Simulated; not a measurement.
Lr+, 102 electrons, occupied as [Rn] 5f14 7s2 (the NIST ground configuration). All-electron calculation, scalar-relativistic Kohn-Sham, RPBE, spin-polarised, spherical densities, finite nucleus; Fermi nuclear charge, rms radius 5.95 fm (estimated from 0.836 A^(1/3) + 0.57 fm). Program: a radial shooting solver on a logarithmic mesh with Libxc functionals.

X-ray form factor f0, the Fourier transform of the density (f0(0) = 102):

| sin(theta)/lambda (1/angstrom) | f0 (electrons) |
|---|---|
| 0.05 | 100.756 |
| 0.1 | 97.513 |
| 0.15 | 93.201 |
| 0.2 | 88.469 |
| 0.25 | 83.631 |
| 0.3 | 78.864 |
| 0.4 | 70.043 |
| 0.5 | 62.580 |
| 0.6 | 56.452 |
| 0.8 | 47.165 |
| 1 | 40.458 |
| 1.25 | 34.184 |
| 1.5 | 29.182 |
| 2 | 21.376 |

Timing: the calculation behind this took 0.35 s on one thread (processor not recorded).
